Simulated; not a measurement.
System: CH5ClOSi, charge 0, singlet. CH5ClOSi (SMILES [SiH2](CO)Cl).
B3LYP-D3(BJ)/def2-TZVP minimum from the program:
```
C
H 1 1.0917
H 1 1.0999 2 106.52
O 1 1.4299 2 106.17 3 119.03
H 4 0.9632 1 109.11 2 178.93
Si 1 1.8863 2 109.54 3 -118.00
H 6 1.4792 1 110.67 2 66.79
H 6 1.4809 7 110.35 1 -120.94
Cl 6 2.0645 7 108.39 8 -117.56
```
Charge 0, spin multiplicity 1.

Atomisation energy term by term, kcal/mol (programs: the program). Radicals and triplets start from unrestricted determinants; spin-orbit coupling is neglected. Cores are frozen in correlated methods. Rows without X2C or -DK are non-relativistic. CBS(X,Y): correlation extrapolated as X^-3, Hartree-Fock from the larger set. A bracket is a step between two methods taken in the basis named. 'core' is core correlation in cc-pwCVTZ (1s frozen past Ne), 'X2C' scalar relativity in cc-pVTZ-DK, both at CCSD(T). For partners of very few electrons the exact lower level stands in for a higher one.

| term | basis | kcal/mol |
|---|---|---|
| Hartree-Fock | cc-pV(Q+d)Z | 535.03 |
| CCSD correlation | CBS(cc-pV(T+d)Z,cc-pV(Q+d)Z) | 189.17 |
| (T) | CBS(cc-pV(T+d)Z,cc-pV(Q+d)Z) | 11.75 |
| CCSDT(Q) - CCSD(T) | cc-pV(D+d)Z | 0.60 |
| core correlation | cc-pwCVTZ | 1.48 |
| scalar relativity | X2C, cc-pVTZ-DK | -1.35 |
| minus zero-point energy | B3LYP-D3(BJ)/def2-TZVP, harmonic | -37.87 |
| sum: D0 |  | 698.8 |
